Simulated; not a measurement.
Reactions of C$_{2}$H$_{10}$N$_{2}$Si (`CN[SiH2]NC`).

Isolated molecules relaxed with PBE0-D4/def2-TZVP; ΔE leaves out vibrations. CCSD(T)/CBS adds triple-zeta CCSD(T) − MP2 to the extrapolated MP2 energy (def2 sets, frozen cores). DFT in def2-TZVPP. B3LYP here is the variant with VWN-RPA as its local correlation; programs differ in this. For Ge outer-core shells are correlated without core-valence functions, which leaves a few kJ/mol of doubt a bond. Scalar relativity is left out up to krypton. Each species was taken in one conformer, which may not be the lowest.

| reaction | B3LYP-D4 (eV) |
| --- | --- |
| `CN[SiH2]NC` + `N[SiH2][SiH2][SiH3]` → `CN[SiH2][SiH2]N` + `CN[SiH2][SiH3]` | 0.37 |
| `CN[SiH2]NC` + `N[BH][GeH3]` → `CN[BH][GeH3]` + `CN[SiH2]N` | -0.07 |
| `CN[SiH2]NC` + `C=NBC` → `C=N[SiH2]NC` + `CBNC` | -0.17 |
| `CN[SiH2]NC` + `CN[SiH](N)F` → `CN(C)[SiH](N)F` + `CN[SiH2]N` | -0.11 |
| `CN[SiH2]NC` + `[CH2]1[CH2][AlH]1` → `[CH3][Al]1[CH2][CH2]1` + `CN[SiH2]N` | -0.83 |

Q: Give the CCSD(T)/CBS values in the same order. (An estimate is asked.)

A: The calculation gave: 0.41, -0.10, -0.27, -0.13, -0.89 eV.

Largest T1 diagnostic: 0.014, for `C=NBC`.

Wall-clock times of runs on species here: CCSD(T)/def2-TZVPP single point (14 runs), 6.5 s to 19 min each. They ran on 2 to 4 threads of various AMD EPYC, Arm Neoverse and Intel Xeon processors (where recorded), plus one NVIDIA H100 GPU for 2 of the runs. Some shared hosts and GPUs; development build.
